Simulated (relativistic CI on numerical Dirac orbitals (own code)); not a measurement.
**Level scheme of Hs38+**

Computed by Dirac-Coulomb-Breit CI, KLI orbitals optimised for each configuration, model QED (radiative potential, 1s self-energy scaled to tabulated hydrogen-like ionisation energies), unscaled Slater integrals (own radial code, finite nucleus).

CI space (outside the closed core [Kr] 4d10 4f14): 5s2.5p6.5d2, 5s2.5p6.5d.5f, 5s2.5p5.5d3, 5s2.5p6.5d.5g, 5s2.5p6.5d.6s, 5s2.5p5.5d2.5f, 5s.5p6.5d3, 5s2.5p6.5f.6s, 5s2.5p6.5d.6p, 5s2.5p5.5d2.5g, 5s.5p6.5d2.5f, 5s2.5p6.5f.5g, 5s2.5p6.6s.6p, 5s2.5p6.5d.6d, 5s2.5p5.5d2.6s, 5s.5p6.5d2.5g, 5s2.5p6.5g.6p, 5s2.5p6.5d.6f, 5s2.5p5.5d2.6p, 5s2.5p6.5d.7s, 5s2.5p6.5f2, 5s2.5p5.5f3, 5s2.5p6.5g2, 5s2.5p5.5f.5g2, 5s2.5p6.6s2, 5s2.5p5.5f.6s2, 5p6.5d4, 5p5.5d5, 5p5.5d4.5f, 5s2.5p6.5f.6p, 5s2.5p5.5f2.6p, 5s2.5p6.5g.6s, 5s2.5p5.5f.5g.6s, 5s2.5p6.6p2, 5s2.5p5.5f.6p2. Double excitations out of closed p, d and f shells are left out; levels of such configurations are missing from the list, as are those of other unlisted configurations, and high levels can miss mixing partners. These lack a partner that the ground configuration has and come out too high: 5s2.5p5.5d2.5g, 5s.5p6.5d2.5f, 5s2.5p5.5d2.6s, 5s.5p6.5d2.5g, 5s2.5p5.5d2.6p.

The lowest level is 5s2.5p6.5d2 3F_2, with 71 % of that term; Hund's rules for 5s2.5p6.5d2 give 3F with J = 2, in agreement.

| No. | Configuration | Term | J | E (eV) | % | Landé g | Lifetime (s) |
| --- | --- | --- | --- | --- | --- | --- | --- |
| 1 | 5s2.5p6.5d2 | 3F | 2 | 0.000 | 71 | 0.775 |  |
| 2 | 5s2.5p6.5d2 | 3P | 0 | 7.107 | 67 |  | 1.98e-01 |
| 3 | 5s2.5p6.5d2 | 3F | 3 | 31.652 | 99 | 1.080 | 3.29e-06 |
| 4 | 5s2.5p6.5d2 | 3P | 2 | 34.762 | 50 | 1.172 | 6.93e-06 |
| 5 | 5s2.5p6.5d2 | 3P | 1 | 35.883 | 99 | 1.498 | 5.80e-06 |
| 6 | 5s2.5p6.5d2 | 1G | 4 | 36.058 | 73 | 1.062 | 1.12e-03 |
| 7 | 5s2.5p6.5d2 | 3F | 4 | 65.852 | 73 | 1.180 | 2.49e-06 |
| 8 | 5s2.5p6.5d2 | 1D | 2 | 68.357 | 47 | 1.208 | 2.37e-06 |
| 9 | 5s2.5p6.5d2 | 1S | 0 | 76.075 | 67 |  | 1.68e-06 |
| 10 | 5s2.5p5.5d3 | 3D° | 2 | 153.688 | 28 | 1.100 | 8.51e-11 |
| 11 | 5s2.5p5.5d3 | 5D° | 1 | 155.662 | 27 | 1.023 | 5.79e-11 |
| 12 | 5s2.5p5.5d3 | 5D° | 0 | 156.477 | 47 |  | 3.38e-09 |
| 13 | 5s2.5p5.5d3 | 3F° | 3 | 157.852 | 25 | 1.068 | 1.76e-10 |
| 14 | 5s2.5p5.5d3 | 5F° | 3 | 181.618 | 37 | 1.285 | 1.24e-10 |
| 15 | 5s2.5p5.5d3 | 5S° | 2 | 183.645 | 28 | 1.547 | 9.17e-11 |
| 16 | 5s2.5p5.5d3 | 5G° | 4 | 183.961 | 30 | 1.195 | 1.98e-10 |
| 17 | 5s2.5p5.5d3 | 5D° | 2 | 185.810 | 37 | 1.080 | 5.69e-11 |
| 18 | 5s2.5p5.5d3 | 5D° | 1 | 186.224 | 40 | 0.998 | 6.91e-11 |
| 19 | 5s2.5p5.5d3 | 3G° | 5 | 187.097 | 33 | 1.149 | 8.95e-11 |
| 20 | 5s2.5p5.5d3 | 3P° | 0 | 187.162 | 39 |  | 8.06e-11 |
| 21 | 5s2.5p5.5d3 | 3G° | 3 | 187.422 | 44 | 1.023 | 8.68e-11 |
| 22 | 5s2.5p5.5d3 | 3F° | 4 | 187.490 | 30 | 1.095 | 1.10e-10 |
| 23 | 5s2.5p5.5d3 | 3H° | 6 | 187.744 | 43 | 1.114 | 7.20e-03 |
| 24 | 5s2.5p5.5d3 | 3G° | 4 | 190.282 | 32 | 1.100 | 2.16e-10 |
| 25 | 5s2.5p5.5d3 | 3D° | 2 | 190.707 | 32 | 1.204 | 1.12e-10 |
| 26 | 5s2.5p5.5d3 | 3S° | 1 | 190.730 | 33 | 1.624 | 4.78e-11 |
| 27 | 5s2.5p5.5d3 | 3G° | 3 | 191.291 | 26 | 1.150 | 7.83e-11 |
| 28 | 5s2.5p5.5d3 | 3G° | 5 | 193.861 | 31 | 1.075 | 2.44e-10 |
| 29 | 5s2.5p5.5d3 | 3F° | 4 | 196.159 | 37 | 1.201 | 7.09e-10 |
| 30 | 5s2.5p5.5d3 | 3P° | 2 | 197.473 | 33 | 1.242 | 5.28e-11 |
| 31 | 5s2.5p5.5d3 | 3G° | 3 | 198.406 | 51 | 0.867 | 2.20e-12 |
| 32 | 5s2.5p5.5d3 | 3D° | 3 | 201.503 | 42 | 1.220 | 2.34e-11 |
| 33 | 5s2.5p5.5d3 | 3F° | 2 | 202.597 | 42 | 0.835 | 1.23e-12 |
| 34 | 5s2.5p5.5d3 | 3D° | 1 | 206.563 | 36 | 0.804 | 6.92e-13 |
| 35 | 5s2.5p5.5d3 | 3D° | 1 | 208.746 | 40 | 0.868 | 1.30e-12 |
| 36 | 5s2.5p5.5d3 | 5F° | 4 | 213.989 | 27 | 1.260 | 3.30e-10 |
| 37 | 5s2.5p5.5d3 | 3D° | 2 | 215.785 | 29 | 1.278 | 1.84e-10 |
| 38 | 5s2.5p5.5d3 | 5G° | 5 | 216.173 | 43 | 1.220 | 9.42e-11 |
| 39 | 5s2.5p5.5d3 | 5G° | 6 | 217.965 | 50 | 1.186 | 3.65e-06 |
| 40 | 5s2.5p5.5d3 | 5D° | 3 | 219.245 | 21 | 1.181 | 2.46e-11 |
| 41 | 5s2.5p5.5d3 | 3D° | 2 | 219.296 | 33 | 1.284 | 2.78e-11 |
| 42 | 5s2.5p5.5d3 | 3P° | 1 | 219.777 | 62 | 1.480 | 5.12e-11 |
| 43 | 5s2.5p5.5d3 | 3G° | 4 | 219.935 | 35 | 1.160 | 5.00e-11 |
| 44 | 5s2.5p5.5d3 | 3I° | 7 | 220.529 | 100 | 1.139 | 9.33e-06 |
| 45 | 5s2.5p5.5d3 | 3G° | 5 | 220.629 | 37 | 1.156 | 9.32e-11 |
| 46 | 5s2.5p5.5d3 | 3F° | 4 | 221.144 | 44 | 1.151 | 2.09e-11 |
| 47 | 5s2.5p5.5d3 | 3D° | 3 | 221.219 | 51 | 1.236 | 6.02e-11 |
| 48 | 5s2.5p5.5d3 | 3G° | 5 | 222.967 | 57 | 1.133 | 2.98e-11 |
| 49 | 5s2.5p5.5d3 | 3F° | 3 | 223.449 | 36 | 1.259 | 6.20e-11 |
| 50 | 5s2.5p6.5d.5f | 3H° | 4 | 223.649 | 61 | 0.907 | 6.58e-11 |
| 51 | 5s2.5p5.5d3 | 1G° | 4 | 224.214 | 34 | 1.121 | 7.32e-10 |
| 52 | 5s2.5p5.5d3 | 3H° | 6 | 224.980 | 68 | 1.113 | 7.10e-06 |
| 53 | 5s2.5p5.5d3 | 3D° | 1 | 225.038 | 57 | 0.811 | 6.57e-11 |
| 54 | 5s2.5p5.5d3 | 3P° | 0 | 225.465 | 78 |  | 1.52e-10 |
| 55 | 5s2.5p5.5d3 | 1D° | 2 | 226.851 | 39 | 0.975 | 7.06e-11 |
| 56 | 5s2.5p5.5d3 | 3G° | 3 | 228.529 | 22 | 1.179 | 1.37e-11 |
| 57 | 5s2.5p5.5d3 | 3F° | 4 | 230.198 | 46 | 1.143 | 2.48e-11 |
| 58 | 5s2.5p5.5d3 | 3P° | 2 | 230.727 | 24 | 1.301 | 1.05e-11 |
| 59 | 5s2.5p5.5d3 | 3G° | 5 | 231.810 | 39 | 1.086 | 2.02e-11 |
| 60 | 5s2.5p5.5d3 | 3P° | 1 | 232.976 | 39 | 1.131 | 3.58e-11 |
| 61 | 5s2.5p6.5d.5f | 3F° | 2 | 233.240 | 32 | 0.888 | 4.63e-13 |
| 62 | 5s2.5p5.5d3 | 3F° | 3 | 234.632 | 37 | 1.082 | 6.53e-12 |
| 63 | 5s2.5p5.5d3 | 3D° | 2 | 235.780 | 41 | 1.052 | 1.87e-12 |
| 64 | 5s2.5p5.5d3 | 3D° | 2 | 236.502 | 43 | 1.067 | 4.86e-12 |
| 65 | 5s2.5p5.5d3 | 3F° | 3 | 236.507 | 31 | 1.051 | 1.32e-12 |
| 66 | 5s2.5p5.5d3 | 3P° | 1 | 237.910 | 39 | 1.074 | 1.45e-12 |
| 67 | 5s2.5p6.5d.5f | 3H° | 4 | 238.265 | 23 | 1.014 | 1.57e-12 |
| 68 | 5s2.5p5.5d3 | 3P° | 0 | 238.623 | 70 |  | 1.53e-12 |
| 69 | 5s2.5p5.5d3 | 3D° | 2 | 242.240 | 38 | 1.076 | 5.27e-13 |
| 70 | 5s2.5p5.5d3 | 3S° | 1 | 242.652 | 29 | 1.416 | 3.93e-13 |

Energies count from the lowest computed level; ° marks odd parity; lifetimes are radiative, by E1, M1, E2, M2, E3 decay to levels of this space only.

The mean weight of the leading LS term, summed over parents, in these 70 levels is 44 %, and that of the leading jj configuration (from the same eigenvectors) 92 %, so jj coupling describes them better and the LS labels are nominal.

At this charge energies of transitions that change n are usually good to better than 1 %, and those within a shell (Δn = 0) to a few per cent. Terms inside the open d or f shell come out 10 to 20 % too wide with unscaled integrals.

LS names give the leading component of a level, which can be under half, so a name can repeat, a term be missing and a line seem to break the LS rules.

Cost: the calculation behind this needed 12 s on one thread of Intel Xeon Platinum 8375C (Ice Lake). The host was shared, so the time is rough.
